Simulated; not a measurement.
Task: The radium ion Ra+, [Rn] 7s1. All-electron calculation, non-relativistic Kohn-Sham, exchange-only LDA, spin-polarised, spherical densities, point nucleus. Program: a radial shooting solver on a logarithmic mesh with Libxc functionals. Every spin shell is full or empty, so the densities are truly spherical. Functionals are evaluated on that one density, not self-consistently. Rank these orbital-free kinetic functionals by their error against the exact value of the orbitals, and give that value: Thomas-Fermi, von Weizsacker, TF + vW, TF + vW/5, LC94, APBEK, revAPBEK, Pearson, DePristo-Kress.

Result: Exact: 23079.3 hartree. From best to worst, with 100 (|E| - |E exact|)/|E exact| (equal figures are ties): LC94 +0.04, APBEK +0.06, revAPBEK +0.19, DePristo-Kress -0.19, Pearson -0.80, TF + vW/5 +2.39, Thomas-Fermi -4.46, TF + vW +29.80, von Weizsacker -65.74.

Run time: the calculation behind this needed 0.35 s (wall time) on one thread (processor not recorded).
